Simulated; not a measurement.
`CC[SiH2][AlH2]` + HBr → `[AlH2][Br]` + `CC[SiH3]`  (cleavage of the Al–Si bond)

Program: an electronic-structure code. Geometries: PBE0-D4/def2-TZVP. ΔE: electronic, gas phase. CBS: MP2 limit from def2 TZ/QZ plus the TZ coupled-cluster correction, frozen cores. Functionals use def2-TZVPP. B3LYP here is the variant with VWN-RPA as its local correlation; programs differ in this. For Br outer-core shells are correlated without core-valence functions, which leaves a few kJ/mol of doubt a bond. Scalar relativity is left out up to krypton. Each species was taken in one conformer, which may not be the lowest.

```json
{"level": "PBE-D4", "ΔE (kJ/mol)": "-151.8", "difference from CCSD(T)/CBS": "20.0"}
{"level": "PBE0-D4", "ΔE (kJ/mol)": "-159.5", "difference from CCSD(T)/CBS": "12.3"}
{"level": "B3LYP-D4", "ΔE (kJ/mol)": "-168.2", "difference from CCSD(T)/CBS": "3.6"}
{"level": "B2PLYP", "ΔE (kJ/mol)": "-176.1", "difference from CCSD(T)/CBS": "-4.3"}
{"level": "PBE0", "ΔE (kJ/mol)": "-162.4", "difference from CCSD(T)/CBS": "9.4"}
{"level": "B3LYP", "ΔE (kJ/mol)": "-172.8", "difference from CCSD(T)/CBS": "-1.0"}
{"level": "CCSD/def2-TZVPP", "ΔE (kJ/mol)": "-170.6", "difference from CCSD(T)/CBS": "1.2"}
{"level": "SCS-MP2/def2-QZVPP", "ΔE (kJ/mol)": "-181.3", "difference from CCSD(T)/CBS": "-9.5"}
{"level": "MP2/CBS(def2)", "ΔE (kJ/mol)": "-183.5", "difference from CCSD(T)/CBS": "-11.7"}
{"level": "CCSD/CBS(def2)", "ΔE (kJ/mol)": "-174.5", "difference from CCSD(T)/CBS": "-2.7"}
{"level": "CCSD(T)/CBS", "ΔE (kJ/mol)": "-171.8", "difference from CCSD(T)/CBS": "0"}
```

Largest T1 diagnostic among the species: 0.011.

In def2-TZVPP, CCSD(T) changes the Hartree–Fock value by +26.5 kJ/mol (the triples alone add +2.8 kJ/mol) and MP2 changes it by +14.8 kJ/mol. From PBE to PBE0 (25 % exact exchange), in def2-TZVPP and without D4, ΔE moves by −7.7 kJ/mol.

CCSD(T)/CBS has its own doubt, a few kJ/mol and more with outer-core shells, so smaller differences from it don't rank the levels.

Wall-clock times of runs on species here (2 to 13 atoms): PBE-D4/def2-TZVPP single point (4 runs), 0.55 to 2.9 s each; B3LYP-D4/def2-TZVPP single point (4 runs), 0.55 to 5.5 s each; MP2/def2-QZVPP single point (2 runs), 26 s each; CCSD(T)/def2-TZVPP single point (4 runs), 0.89 s to 2 min each. They ran on 2 to 4 threads of AMD EPYC 7R13 or Arm Neoverse V1 (where recorded). Some hosts were shared, so the times are rough. The program was a development build.
